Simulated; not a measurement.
Fm V, configuration [Rn] 5f9 6d1 (not the ground configuration).

Calculated with a radial shooting solver on a logarithmic mesh with Libxc functionals: Dirac Kohn-Sham, RPBE, spin-unpolarised, spherical densities, point nucleus; open shells fill j = l - 1/2 first.

Energy parts (eV):
total: -950233.29
kinetic: 1232672.74
electron-nucleus: -2512423.24
Hartree: 344768.16
exchange-correlation: -15250.95

Orbitals (lengths in bohr, moments of r in powers of bohr; <r^-3> diverges for s and p1/2; r(90%) holds 90 % of the orbital's charge):
| orbital | occ. | eigenvalue (eV) | <r^-3> | <r^4> | r(90%) | <1/r> |
|---|---|---|---|---|---|---|
| 1s1/2 | 2 | -142625.3 | - | 1.229e-07 | 0.0224 | 145.0 |
| 2s1/2 | 2 | -27560.89 | - | 0.00001595 | 0.0787 | 37.36 |
| 2p1/2 | 2 | -26626.84 | - | 8.895e-06 | 0.0677 | 37.15 |
| 2p3/2 | 4 | -20771.02 | 48040 | 0.00001969 | 0.0828 | 25.12 |
| 3s1/2 | 2 | -7175.796 | - | 0.0005673 | 0.191 | 13.41 |
| 3p1/2 | 2 | -6755.145 | - | 0.0004745 | 0.184 | 13.27 |
| 3p3/2 | 4 | -5376.277 | 12370 | 0.0008439 | 0.212 | 10.07 |
| 3d3/2 | 4 | -4740.791 | 2220 | 0.0005223 | 0.188 | 9.976 |
| 3d5/2 | 6 | -4476.464 | 1619 | 0.0006116 | 0.196 | 9.395 |
| 4s1/2 | 2 | -1952.974 | - | 0.01105 | 0.399 | 5.744 |
| 4p1/2 | 2 | -1759.661 | - | 0.01104 | 0.400 | 5.619 |
| 4p3/2 | 4 | -1385.266 | 3419 | 0.01837 | 0.454 | 4.525 |
| 4d3/2 | 4 | -1087.562 | 586.5 | 0.01836 | 0.456 | 4.352 |
| 4d5/2 | 6 | -1021.238 | 414.9 | 0.02098 | 0.471 | 4.147 |
| 4f5/2 | 6 | -629.0628 | 107.6 | 0.01951 | 0.464 | 3.909 |
| 4f7/2 | 8 | -610.6375 | 99.52 | 0.02078 | 0.471 | 3.832 |
| 5s1/2 | 2 | -489.9435 | - | 0.1794 | 0.798 | 2.606 |
| 5p1/2 | 2 | -410.5074 | - | 0.2074 | 0.829 | 2.489 |
| 5p3/2 | 4 | -313.2816 | 883.8 | 0.3474 | 0.942 | 2.072 |
| 5d3/2 | 4 | -198.5500 | 130.9 | 0.5248 | 1.05 | 1.858 |
| 5d5/2 | 6 | -184.0533 | 90.95 | 0.6078 | 1.09 | 1.777 |
| 5f5/2 | 6 | -56.9995 | 13.98 | 2.487 | 1.54 | 1.322 |
| 5f7/2 | 3 | -54.7093 | 12.65 | 2.755 | 1.58 | 1.289 |
| 6s1/2 | 2 | -108.5669 | - | 3.801 | 1.71 | 1.118 |
| 6p1/2 | 2 | -83.6691 | - | 5.612 | 1.89 | 1.008 |
| 6p3/2 | 4 | -66.1846 | 152.3 | 10.27 | 2.20 | 0.8387 |
| 6d3/2 | 1 | -37.7029 | 14.56 | 32.11 | 2.95 | 0.6301 |
| 6d5/2 | 0 | -36.1147 | 9.950 | 37.45 | 3.07 | 0.6027 |
| 6f5/2 | 0 | -16.7763 | 0.7513 | 343.2 | 5.34 | 0.3310 |
| 6f7/2 | 0 | -16.6523 | 0.7184 | 355.7 | 5.38 | 0.3286 |
| 7s1/2 | 0 | -35.2391 | - | 89.77 | 3.78 | 0.4746 |
| 7p1/2 | 0 | -28.8328 | - | 144.2 | 4.26 | 0.4186 |
| 7p3/2 | 0 | -25.4901 | 31.43 | 219.9 | 4.72 | 0.3730 |

The highest occupied level is 6d3/2 at -37.703 eV. Summed over all electrons, <r^2> = 46.62 bohr^2, which gives a Langevin (diamagnetic) susceptibility term of -36.9 x 10^-6 cm^3/mol. The density falls to 0.001 e/bohr^3 at r = 3.37 bohr.

Timing: the run behind this needed 0.33 s of wall time on one thread (processor not recorded).
